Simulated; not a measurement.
Problem. Es28+, 71 electrons, occupied as [Xe] 4f14 5d3. Method: non-relativistic Kohn-Sham, LDA (Slater exchange, Perdew-Wang correlation), spin-unpolarised, spherical densities, point nucleus; relativity is left out, which matters for an element this heavy; computed with a radial shooting solver on a logarithmic mesh with Libxc functionals. Some entries of the table are withheld. Estimate them.

| orbital | occ. | eigenvalue (eV) | <r^2> (bohr^2) | <r> (bohr) |
|---|---|---|---|---|
| 1s | 2 | -117696.5 | 0.0003115 | 0.01527 |
| 2s | 2 | -21357.85 | 0.004755 | 0.06373 |
| 2p | 6 | -20744.48 | 0.003483 | (1) |
| 3s | 2 | -6072.934 | 0.02828 | 0.1576 |
| 3p | 6 | -5767.641 | 0.02568 | 0.1492 |
| 3d | 10 | (2) | 0.01928 | 0.1288 |
| 4s | 2 | -2125.238 | (3) | (4) |
| 4p | 6 | -1980.241 | (5) | 0.3279 |
| 4d | 10 | -1708.846 | 0.1176 | 0.3204 |
| 4f | 14 | (6) | 0.1038 | 0.3001 |
| 5s | 2 | -979.6878 | 0.4353 | 0.6257 |
| 5p | 6 | -916.1823 | 0.4535 | 0.6376 |
| 5d | 3 | -800.7765 | 0.4920 | 0.6620 |

Solution. 
(1) 2p <r> (bohr): 0.05368
(2) 3d eigenvalue (eV): -5196.275
(3) 4s <r^2> (bohr^2): 0.1224
(4) 4s <r> (bohr): 0.3302
(5) 4p <r^2> (bohr^2): 0.1216
(6) 4f eigenvalue (eV): -1330.909

Time and hardware: the run behind this took 0.1 s on one thread (processor not recorded).
